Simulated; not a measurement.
`[OH][GeH2][SiH2]S` + `OC(F)[SiH3]` → `FC([SiH3])[SiH2]S` + `[OH][GeH2][OH]`  (redistribution)

Isolated molecules relaxed with PBE0-D4/def2-TZVP; ΔE leaves out vibrations. CCSD(T)/CBS adds triple-zeta CCSD(T) − MP2 to the extrapolated MP2 energy (def2 sets, frozen cores). Functionals use def2-TZVPP. B3LYP here is the variant with VWN-RPA as its local correlation; programs differ in this. For Ge outer-core shells are correlated without core-valence functions, which leaves a few kJ/mol of doubt a bond. Scalar relativity is left out up to krypton. Each species was taken in one conformer, which may not be the lowest.

```csv
level,ΔE (kJ/mol),difference from CCSD(T)/CBS
PBE-D4,-53.2,18.7
r2SCAN-D4,-65.1,6.8
B3LYP-D4,-63.9,8.0
ωB97X-V,-65.9,6.0
ωB97M-V,-69.1,2.8
r2SCAN,-64.6,7.3
B3LYP,-63.0,8.9
HF/def2-TZVPP,-74.9,-3.0
SCS-MP2/def2-TZVPP,-80.4,-8.5
CCSD/def2-TZVPP,-72.3,-0.4
CCSD(T)/def2-TZVPP,-72.1,-0.2
HF/def2-QZVPP,-76.9,-5.0
MP2/def2-QZVPP,-81.1,-9.2
SCS-MP2/def2-QZVPP,-81.5,-9.6
HF/CBS(def2),-77.1,-5.2
MP2/CBS(def2),-80.3,-8.4
CCSD(T)/CBS,-71.9,0
```

Largest T1 diagnostic among the species: 0.012.

From PBE to PBE0 (25 % exact exchange), in def2-TZVPP and without D4, ΔE moves by −3.4 kJ/mol.

CCSD(T)/CBS has its own doubt, a few kJ/mol and more with outer-core shells, so smaller differences from it don't rank the levels.

Wall-clock times of runs on species here (7 to 12 atoms): PBE-D4/def2-TZVPP single point (4 runs), 0.8 to 3 s each; CCSD(T)/def2-TZVPP single point (4 runs), 15 s to 1.9 min each. They ran on 2 to 4 threads of various AMD EPYC, Arm Neoverse and Intel Xeon processors (where recorded). Some hosts were shared, so the times are rough. The program was a development build.
